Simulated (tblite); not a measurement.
Compound: C₇H₁₈OP (charge +1).
Structure used (GFN2-xTB), in Å, numbered top down from 1:
```
atom  x, y, z in Å
C1     3.4136    0.7792    1.1756
C2     2.2298   -0.1430    0.9129
C3     2.2049   -0.6337   -0.5321
C4     1.0434   -1.5971   -0.7886
P5    -0.5781   -0.9218   -0.3106
C6    -0.8142    0.6891   -1.1246
C7    -2.2300    1.1300   -0.7430
O8    -2.6498    0.0938    0.1258
C9    -3.9547    0.2371    0.6627
H10    3.4006    1.1327    2.2027
H11    4.3488    0.2513    1.0098
H12    3.3862    1.6421    0.5145
H13    2.2823   -1.0006    1.5872
H14    1.2969    0.3980    1.1284
H15    3.1408   -1.1482   -0.7550
H16    2.1389    0.2205   -1.2095
H17    1.1858   -2.5241   -0.2229
H18    0.9951   -1.8645   -1.8499
H19   -1.4898   -1.8447   -0.7511
H20   -0.6564   -0.8807    1.0524
H21   -0.6801    0.5512   -2.2018
H22   -0.0461    1.3819   -0.7718
H23   -2.2389    2.0956   -0.2239
H24   -2.8933    1.1989   -1.6133
H25   -4.7020    0.2502   -0.1343
H26   -4.0303    1.1557    1.2497
H27   -4.1235   -0.6224    1.3069
```

Level: GFN2-xTB in tblite, geometry and Hessian alike; calculated harmonic values, unscaled, isolated species. The method is semi-empirical: single wavenumbers can be off by several per cent or more. Modes of hydrogen on phosphorus can be 10 to 20 % off. One conformer, not necessarily the lowest. The optimisation stopped once no atom felt more than 0.01 eV/Å.

Lowest wavenumbers of the output (negative numbers stand for imaginary wavenumbers):
```
mode    cm-1
  1     -27.7
  2      50.9
  3      56.5
  4      95.9
  5     131.2
  6     141.8
  7     165.0
  8     170.4
```

Q: Is this structure a minimum?

A: Not by this Hessian. 1 mode is imaginary beyond 20i (28i cm⁻¹), so at this level the point lies at or near a first-order saddle. The curvature is small, so loose convergence or finite differences may be the whole cause.

Q: Which atoms move in the imaginary mode?

A: 28i: O8 (ether oxygen) 29 %, C7 (sp3 carbon bound to oxygen) 18 %, H23 (methylene hydrogen) 12 %, H24 (methylene hydrogen) 11 %. These are shares of the mass-weighted motion.

Q: What is the remedy?

A: Step along that mode in both directions, optimise again with tighter thresholds and repeat the frequencies. The zero-point energy of this point (148.2 kcal/mol) counts the 74 real modes alone, and thermal corrections from it aren't those of a minimum.

Run time: a run of the GFN2-xTB harmonic vibrations calculation behind this (27 atoms in its input) took 1.2 s of wall time on one thread of Arm Neoverse V2, with a peak memory of 0.19 GiB. The host was shared, so the time is rough.
